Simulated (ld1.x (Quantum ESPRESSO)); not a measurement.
## Pseudopotential generation for europium: TM, BP86, fully relativistic.

The input file (ld1.x (Quantum ESPRESSO) 7.5):

```
&input
   title='Eu', zed=63., rel=2, dft='BP', iswitch=3,
   config='[Xe] 4f7 5d0 6s2 6p0', rel_dist='average',
   nld=7, rlderiv=3.60, eminld=-5.0, emaxld=5.0, deld=0.02
 /
 &inputp
   pseudotype=2, tm=.true., lloc=0,
   nlcc=.true., rcore=0.50,
   file_pseudopw='Eu.UPF', file_wfcaegen='ae.wfc', file_wfcncgen='nc.wfc', file_beta='beta', file_chi='chi'
 /
4
5P  2  1   6.00   0.00  2.10  2.10  0.0
5D  3  2   0.00   0.00  3.30  3.30  0.0
4F  4  3   7.00   0.00  0.85  0.85  0.0
5S  1  0   2.00   0.00  2.40  2.40  0.0
 &test
   configts(1)='4f7 5s2 5p6 5d0 6s2 6p0'
 /
```

Command:

```bash
ld1.x < Eu.in > Eu.out
```

The program printed (shortened: banner, matrices, multipoles, cross overlaps and the repeated all-electron block are left out):

```
[... start of the log left out ...]
     R is outside the sphere for l=    3 j= 2.50
     R is outside the sphere for l=    3 j= 3.50

     ---------------------- Testing the pseudopotential ----------------------

     Eu
     dirac relativistic calculation

     atomic number is 63.00   valence charge is 17.00
     dft =BP   lsd =0 sic =0 latt =0  beta=0.20 tr2=1.0E-14
     mesh =1261 r(mesh) = 100.16965 xmin = -7.00 dx = 0.01250

     n l  j  nl             e AE (Ry)       e PS (Ry)    De AE-PS (Ry)
     4 3 2.5 4F   1( 3.00)       -0.23320       -0.06996       -0.16324  !
     4 3 3.5 4F   1( 4.00)       -0.18791       -0.05637       -0.13154  !
     1 0 0.5 5S   1( 2.00)       -3.28522       -0.00000       -3.28522  !
     2 1 0.5 5P   1( 2.00)       -1.95024       -0.67111       -1.27912  !
     2 1 1.5 5P   1( 4.00)       -1.67111       -0.58002       -1.09109  !
     3 2 1.5 5D   1( 0.00)       -0.13230       -0.13230        0.00000
     3 2 2.5 5D   1( 0.00)       -0.11890       -0.11890        0.00000
     2 0 0.5 6S   1( 2.00)       -0.27647       -0.51618        0.23970  !
     3 1 0.5 6P   1( 0.00)       -0.10431       -0.10431        0.00000
     3 1 1.5 6P   1( 0.00)       -0.08933       -0.08933        0.00000

     eps = 3.4E-01  iter =201

     Etot =  -21707.481129 Ry,  -10853.740564 Ha, -295345.326711 eV
     Etotps =   -82.421419 Ry,     -41.210710 Ha,   -1121.400535 eV

     Ekin =      49.308501 Ry,      24.654250 Ha,     670.876333 eV
     Encl =     -59.852132 Ry,     -29.926066 Ha,    -814.329743 eV
     Ehrt =       7.128426 Ry,       3.564213 Ha,      96.987181 eV
     Ecxc =     -79.006214 Ry,     -39.503107 Ha,   -1074.934305 eV
     (Ecc =     -70.499951 Ry,     -35.249976 Ha,    -959.200704 eV)

     ---------------------- End of pseudopotential test ----------------------
```

The run took about 3.7 s on one core of a shared server CPU.
